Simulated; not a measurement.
Am+, configuration [Rn] 5f7 7s1.

All-electron calculation, Dirac Kohn-Sham, PBE, spin-unpolarised, spherical densities, finite nucleus; open shells are shared between the two j in proportion to 2j + 1; Fermi nuclear charge, rms radius 5.9048 fm. Program: a radial shooting solver on a logarithmic mesh with Libxc functionals.

Energy parts (Ry):
| part | energy |
|---|---|
| total | -60991.6146 |
| kinetic | 75918.3989 |
| electron-nucleus | -158509.9820 |
| Hartree | 22615.9930 |
| exchange-correlation | -1016.0244 |

Orbitals (lengths in bohr, moments of r in powers of bohr; r(90%) holds 90 % of the orbital's charge):
| orbital | occ. | eigenvalue (Ry) | r(90%) | <r^4> | <1/r> | small-component weight |
|---|---|---|---|---|---|---|
| 1s1/2 | 2 | -9193.465 | 0.0242 | 1.653e-07 | 129.8 | 1.37e-01 |
| 2s1/2 | 2 | -1738.588 | 0.0853 | 0.00002204 | 33.07 | 3.26e-02 |
| 2p1/2 | 2 | -1680.480 | 0.0737 | 0.00001244 | 33.07 | 3.28e-02 |
| 2p3/2 | 4 | -1350.169 | 0.0878 | 0.00002483 | 23.65 | 2.73e-02 |
| 3s1/2 | 2 | -443.6766 | 0.207 | 0.0007824 | 11.99 | 1.12e-02 |
| 3p1/2 | 2 | -416.7164 | 0.199 | 0.0006580 | 11.91 | 1.12e-02 |
| 3p3/2 | 4 | -339.9691 | 0.226 | 0.001087 | 9.417 | 9.60e-03 |
| 3d3/2 | 4 | -296.9513 | 0.201 | 0.0006824 | 9.321 | 9.50e-03 |
| 3d5/2 | 6 | -281.6610 | 0.209 | 0.0007864 | 8.834 | 9.10e-03 |
| 4s1/2 | 2 | -115.4110 | 0.435 | 0.01561 | 5.146 | 4.13e-03 |
| 4p1/2 | 2 | -103.0422 | 0.437 | 0.01574 | 5.040 | 4.03e-03 |
| 4p3/2 | 4 | -82.71017 | 0.489 | 0.02472 | 4.184 | 3.41e-03 |
| 4d3/2 | 4 | -62.95169 | 0.495 | 0.02545 | 4.007 | 3.20e-03 |
| 4d5/2 | 6 | -59.25093 | 0.510 | 0.02877 | 3.836 | 3.05e-03 |
| 4f5/2 | 6 | -33.24524 | 0.512 | 0.02899 | 3.581 | 2.71e-03 |
| 4f7/2 | 8 | -32.25426 | 0.519 | 0.03075 | 3.517 | 2.65e-03 |
| 5s1/2 | 2 | -26.23034 | 0.885 | 0.2708 | 2.306 | 1.37e-03 |
| 5p1/2 | 2 | -21.29414 | 0.924 | 0.3200 | 2.196 | 1.27e-03 |
| 5p3/2 | 4 | -16.29793 | 1.04 | 0.5086 | 1.874 | 1.05e-03 |
| 5d3/2 | 4 | -9.03693 | 1.18 | 0.8354 | 1.652 | 8.49e-04 |
| 5d5/2 | 6 | -8.29292 | 1.22 | 0.9602 | 1.586 | 8.00e-04 |
| 6s1/2 | 2 | -4.16971 | 1.98 | 6.753 | 0.9620 | 3.28e-04 |
| 6p1/2 | 2 | -2.74034 | 2.25 | 11.20 | 0.8489 | 2.59e-04 |
| 6p3/2 | 4 | -1.96210 | 2.64 | 21.21 | 0.7094 | 1.89e-04 |
| 5f5/2 | 3 | -0.68804 | 2.17 | 12.13 | 1.029 | 3.68e-04 |
| 7s1/2 | 1 | -0.66376 | 5.40 | 363.1 | 0.3361 | 4.31e-05 |
| 5f7/2 | 4 | -0.60272 | 2.28 | 15.29 | 0.9942 | 3.46e-04 |

The highest occupied level is 5f7/2 at -8.200 eV. Summed over all electrons, <r^2> = 73.07 bohr^2, which gives a Langevin (diamagnetic) susceptibility term of -57.9 x 10^-6 cm^3/mol. The density falls to 0.001 e/bohr^3 at r = 4.54 bohr.

The run behind this needed 0.19 s on one thread (processor not recorded).
